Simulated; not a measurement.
Reactions of CH7BOSSi, SMILES `[SiH3]BOCS`.

Computed with an electronic-structure code on PBE0-D4/def2-TZVP structures; ΔE is electronic, products minus reactants. CCSD(T)/CBS adds triple-zeta CCSD(T) − MP2 to the extrapolated MP2 energy (def2 sets, frozen cores). This one scheme is used for every species. Functionals use def2-TZVPP. Each species was taken in one conformer, which may not be the lowest.

| reaction | CCSD(T)/CBS(def2) (kcal/mol) |
| --- | --- |
| `[SiH3]BOCS` + H–F → `FCS` + `OB[SiH3]` | 2.3 |
| `[SiH3]BOCS` + `O[SiH3]` → `[SiH3]BO[SiH3]` + `OCS` | 3.9 |
| `[SiH3]BOCS` + HCl → `SCOBCl` + SiH₄ | ? |
| `[SiH3]BOCS` + `CNBF` → `CNB[SiH3]` + `FBOCS` | -5.8 |
| `[SiH3]BOCS` → `CB(S)O[SiH3]` | -77.1 |
| `[SiH3]BOCS` + `F[SiH]1CN1` → `F[SiH]1CN1CS` + `OB[SiH3]` | -7.5 |
| `[SiH3]BOCS` + H–F → `FBOCS` + SiH₄ | ? |
| `[SiH3]BOCS` + H₂O → `OB[SiH3]` + `OCS` | 3.8 |

(1) Fill in the missing values. (Best estimate.)

Largest T1 diagnostic: 0.014, for `OB[SiH3]`.

Results:

(1) Computed: `[SiH3]BOCS` + HCl → `SCOBCl` + SiH₄: -27.1 kcal/mol; `[SiH3]BOCS` + H–F → `FBOCS` + SiH₄: -39.6 kcal/mol.

Wall-clock times of runs on species here: PBE0-D4/def2-TZVP vibrational analysis (14 runs), 0.8 s to 5.4 min each. They ran on 2 to 4 threads of various AMD EPYC, Arm Neoverse and Intel Xeon processors (where recorded). Some shared hosts; development build.
